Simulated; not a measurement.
The gold ion Au23+, 56 electrons, occupied as [Kr] 4d10 4f10 (the NIST ground configuration). Method: scalar-relativistic Kohn-Sham, PBEsol, spin-unpolarised, spherical densities, point nucleus; computed with a radial shooting solver on a logarithmic mesh with Libxc functionals.

Local quantities along the radius. ELF = 1/(1 + alpha^2) is the electron localisation function; alpha = (tau - tau_W)/tau_unif compares the Pauli kinetic energy density with that of the uniform gas; s = |grad rho|/(2 (3 pi^2)^(1/3) rho^(4/3)) is the reduced gradient. tau is taken from the large components.

| r (bohr) | ELF | alpha | s |
|---|---|---|---|
| 0.0008291 | 1.000 | 0.02171 | 1.004 |
| 0.00108 | 0.999 | 0.02303 | 0.8720 |
| 0.001406 | 0.999 | 0.02503 | 0.7720 |
| 0.001831 | 0.999 | 0.02803 | 0.6984 |
| 0.002384 | 0.999 | 0.03259 | 0.6471 |
| 0.003104 | 0.998 | 0.03969 | 0.6151 |
| 0.004042 | 0.997 | 0.05119 | 0.6009 |
| 0.005263 | 0.995 | 0.07089 | 0.6040 |
| 0.006853 | 0.989 | 0.1070 | 0.6245 |
| 0.008923 | 0.969 | 0.1789 | 0.6616 |
| 0.01153 | 0.904 | 0.3253 | 0.7064 |
| 0.01501 | 0.708 | 0.6421 | 0.7314 |
| 0.01954 | 0.427 | 1.157 | 0.6601 |
| 0.02545 | 0.335 | 1.410 | 0.4535 |
| 0.03314 | 0.488 | 1.024 | 0.2929 |
| 0.04315 | 0.699 | 0.6563 | 0.3067 |
| 0.05618 | 0.725 | 0.6161 | 0.4123 |
| 0.07316 | 0.511 | 0.9784 | 0.4779 |
| 0.09526 | 0.351 | 1.359 | 0.3240 |
| 0.124 | 0.565 | 0.8775 | 0.2154 |
| 0.1615 | 0.717 | 0.6277 | 0.3559 |
| 0.2103 | 0.473 | 1.056 | 0.5159 |
| 0.2739 | 0.292 | 1.558 | 0.2644 |
| 0.3566 | 0.637 | 0.7544 | 0.2050 |
| 0.4643 | 0.730 | 0.6079 | 0.4495 |
| 0.6046 | 0.522 | 0.9560 | 0.8855 |
| 0.7873 | 0.133 | 2.555 | 1.880 |
| 1.025 | 0.008 | 11.10 | 4.792 |
| 1.335 | 0.000 | 81.77 | 16.26 |
| 1.738 | 0.000 | 1239 | 82.58 |

On this mesh the ELF has minima near r = 0.025, 0.095, 0.27 bohr, which separate the shells, and maxima near 0.049 (0.74), 0.16 (0.72), 0.46 (0.73).

Timing: the calculation behind this took 0.17 s of wall time on one thread of Intel Xeon Platinum 8488C. The host was shared with other jobs, which can slow a run.
